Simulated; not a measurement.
Program: an electronic-structure code.

input.yaml

```yaml
crystal:
  periodic: [false, false, false]
  atoms:
    - { symbol: "N", position_ang: [-0.8401, 0.7254, 0.0521] }
    - { symbol: Si, position_ang: [0.3357, -0.5331, 0.0698] }
    - { symbol: O, position_ang: [0.7188, -0.8887, 1.6831] }
    - { symbol: F, position_ang: [-0.2113, -1.9, -0.6728] }
    - { symbol: H, position_ang: [-1.0694, 0.9807, -0.9824] }
    - { symbol: H, position_ang: [-0.4402, 1.6334, 0.4534] }
    - { symbol: H, position_ang: [-0.6901, 0.8254, 0.0521] }
magnetization:
  spin_polarized: true
  initial_magnetization: 1
basis:
  gaussian: { orbitals: cc-pVDZ }
hamiltonian:
  xc: pbe0
  dispersion: d4
neb:
  order_check: false
  images: 5
  f_tol: 0.03
  max_iterations: 8
  final_atoms:
    - { symbol: "N", position_ang: [-0.8401, 0.7254, 0.0521] }
    - { symbol: Si, position_ang: [0.3357, -0.5331, 0.0698] }
    - { symbol: O, position_ang: [0.7188, -0.8887, 1.6831] }
    - { symbol: F, position_ang: [-0.2113, -1.9, -0.6728] }
    - { symbol: H, position_ang: [-1.0694, 0.9807, -0.9824] }
    - { symbol: H, position_ang: [-0.4402, 1.6334, 0.4534] }
    - { symbol: H, position_ang: [-1.3282, 0.01289, 0.63149] }
  initial_path: idpp
```

Run as:

```bash
$ dft run input.yaml --threads 2 --pin off --max-ram 3072MiB --backend cpu --events-out ev --progress --plain --runs-dir out
```

Problem. What happens when this is run, and what is wrong with the input?

Solution. The last atom was typed 0.18 Å from the first. The program accepted the input, but its numbers aren't properties of this system. The run ended unconverged.

```
WARN: NEB end point (image 0): max|allowed force component| = 1.946e3 eV/Å (the criterion of neb.relax_end_points is 1.000e-2). That is over neb.f_tol: it is no minimum, so the barrier can be far off. Relax it first
WARN: NEB end point (image 6): max|allowed force component| = 7.920e0 eV/Å (the criterion of neb.relax_end_points is 1.000e-2). That is over neb.f_tol: it is no minimum, so the barrier can be far off. Relax it first
NEB iter   1: max|band force component| = 4.382e2 eV/Å  barrier→ = 0.0000 eV  barrier← = 262.3695 eV  Δτ_max = 0.2000 Å  (313 SCF iters)
NEB iter   2: max|band force component| = 1.146e3 eV/Å  barrier→ = 0.0000 eV  barrier← = 262.3695 eV  Δτ_max = 0.0879 Å  (215 SCF iters)
NEB iter   3: max|band force component| = 2.180e2 eV/Å  barrier→ = 0.0000 eV  barrier← = 262.3695 eV  Δτ_max = 0.1030 Å  (200 SCF iters)
NEB iter   4: max|band force component| = 1.971e2 eV/Å  barrier→ = 0.0000 eV  barrier← = 262.3695 eV  Δτ_max = 0.1029 Å  (194 SCF iters)
NEB iter   5: max|band force component| = 1.306e2 eV/Å  barrier→ = 0.0000 eV  barrier← = 262.3695 eV  Δτ_max = 0.1018 Å  (189 SCF iters)
NEB iter   6: max|band force component| = 8.927e1 eV/Å  barrier→ = 0.0000 eV  barrier← = 262.3695 eV  Δτ_max = 0.1000 Å  (189 SCF iters)
NEB iter   7: max|band force component| = 6.777e1 eV/Å  barrier→ = 0.0000 eV  barrier← = 262.3695 eV  Δτ_max = 0.0981 Å  (184 SCF iters)
NEB iter   8: max|band force component| = 6.512e1 eV/Å  barrier→ = 0.0000 eV  barrier← = 262.3695 eV  Δτ_max = 0.0960 Å  (186 SCF iters)
Error: NEB band did not converge after 8 iterations: max|band force component| = 6.51e1 eV/Å (threshold 3.0e-2); raise `neb.max_iterations` in a new run, which can start from the last band evaluated (`neb.initial_path`, with `crystal.atoms` and `neb.final_atoms` set to its first and last images), …
```

Cost: the PBE0-D4/cc-pVDZ path search behind this (7 atoms in its input) lasted 82 s of wall time on 2 threads of Arm Neoverse V2, with a peak memory of 0.19 GiB. The host was shared, and the program was a development build.
